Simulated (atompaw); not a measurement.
Logarithmic derivatives: C, PAW (atompaw)

```
Element                 : carbon
Generator               : atompaw 4.2.0.5
Type                    : PAW
Functional              : PBE
Relativity              : non-relativistic
Frozen core             : [He]
Valence charge          : 4
Reference configuration : 2s2 2p2
Partial waves           : 2s (bound); 2s channel at 0.9 Ry; 2p (bound); 2p channel at 3.8 Ry; 3d channel at 0.01 Ry
Local potential         : troulliermartins scheme with l = 3 at 0 Ry, radius 2.55 bohr
Core correction         : smooth core density matched at 3.00 bohr
Augmentation charge     : sinc compensation charge, radius 2.70 bohr; PAW radius 3.00 bohr; waves and projectors: bloechl
```

The phase is arctan(r·u′/u) with u = r·R(r), unwrapped; energies in Ry, scanned from -3 to 5 Ry. A pole is an energy at which the radial function vanishes at the test radius. The pseudo phase is shifted by a multiple of π to meet the all-electron one at the reference energy, and phase errors are pseudo minus all-electron; the curves can meet again beyond the range given. Levels narrower than the energy grid can be missing from the lists of poles.

**Question.** For each channel, where are the poles, and over which energies does the pseudopotential scatter like the atom?

**Answer.**

```json
{"channel": "s", "radius (bohr)": "3.00", "reference energy (Ry)": "-1.01", "poles, all-electron": "-0.85, 3.18", "poles, pseudo": "-0.85, 3.11", "unbroken range about the reference energy with phases within 0.05 rad": "below 4.5", "phase error 1 Ry above the reference energy (rad)": "-0.001"}
{"channel": "p", "radius (bohr)": "3.00", "reference energy (Ry)": "-0.39", "poles, all-electron": "-0.17, 3.23", "poles, pseudo": "-0.17, 3.23", "unbroken range about the reference energy with phases within 0.05 rad": "the whole range", "phase error 1 Ry above the reference energy (rad)": "-0.004"}
{"channel": "d", "radius (bohr)": "3.00", "reference energy (Ry)": "0.01", "poles, all-electron": "2.31", "poles, pseudo": "2.37", "unbroken range about the reference energy with phases within 0.05 rad": "below 3.4", "phase error 1 Ry above the reference energy (rad)": "+0.012"}
```

Phases in the p channel:

```tsv
E (Ry)	all-electron	pseudo
-3.00	1.373	1.373
-2.76	1.364	1.363
-2.52	1.353	1.353
-2.28	1.340	1.340
-2.04	1.325	1.324
-1.80	1.306	1.305
-1.56	1.280	1.279
-1.32	1.244	1.243
-1.08	1.187	1.186
-0.84	1.071	1.069
-0.60	0.651	0.649
-0.36	-1.154	-1.154
-0.12	-1.617	-1.618
0.12	-1.764	-1.766
0.36	-1.870	-1.873
0.60	-1.990	-1.994
0.84	-2.175	-2.182
1.08	-2.538	-2.551
1.32	-3.252	-3.270
1.56	-3.937	-3.944
1.80	-4.271	-4.273
2.04	-4.436	-4.436
2.28	-4.533	-4.532
2.52	-4.597	-4.597
2.76	-4.644	-4.644
3.00	-4.681	-4.681
3.24	-4.713	-4.713
3.48	-4.742	-4.742
3.72	-4.770	-4.770
3.96	-4.798	-4.798
4.20	-4.830	-4.829
4.44	-4.866	-4.865
4.68	-4.912	-4.910
4.92	-4.977	-4.972
```

Cost: the atompaw run behind this took 0.3 s of wall time on one thread (processor not recorded).
